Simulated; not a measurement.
Reactions of BFH$_{3}$NSe (`NB(F)[SeH]`).

Computed with an electronic-structure code on PBE0-D4/def2-TZVP structures; ΔE is electronic, products minus reactants. CCSD(T)/CBS adds triple-zeta CCSD(T) − MP2 to the extrapolated MP2 energy (def2 sets, frozen cores). This one scheme is used for every species. Elements past krypton have def2 core potentials. For Ge, In, Se, Sn, Te outer-core shells are correlated without core-valence functions, which leaves a few kJ/mol of doubt a bond. Scalar relativity is left out up to krypton. Each species was taken in one conformer, which may not be the lowest.

Order these by ΔE at CCSD(T)/CBS, lowest first. (Estimate.)
A. `NB(F)[SeH]` + `[F][GeH]([F])[F]` → `[F][Ge]([F])([F])[SeH]` + `NBF`
B. `NB(F)[SeH]` + `C=COC` → `CO/C=C\[SeH]` + `NBF`
C. `NB(F)[SeH]` + `[F][InH][F]` → `FB[SeH]` + `[NH2][In]([F])[F]`
D. `NB(F)[SeH]` + H₂ → H₂Se + `NBF`
E. `NB(F)[SeH]` + H₂Te → `NB(F)[TeH]` + H₂Se
F. `NB(F)[SeH]` + `[CH3][SnH3]` → `[CH3][SnH2][SeH]` + `NBF`
G. `NB(F)[SeH]` + `N[SiH](O)S` → `N[Si](O)(S)[SeH]` + `NBF`

F (-0.43 eV), G (-0.26 eV), A (-0.06 eV), E (+0.11 eV), D (+0.30 eV), B (+1.01 eV), C (+1.11 eV).

Largest T1 diagnostic: 0.017, for `[F][InH][F]`.

Wall-clock times of runs on species here (2 to 11 atoms): PBE0-D4/def2-TZVP relaxation (17 runs), 0.15 s to 2.7 min each; PBE0-D4/def2-TZVP vibrational analysis (16 runs), 0.15 s to 2.4 min each. They ran on 2 to 4 threads of various AMD EPYC, Arm Neoverse and Intel Xeon processors (where recorded). Some hosts were shared with other jobs. The program was a development build.
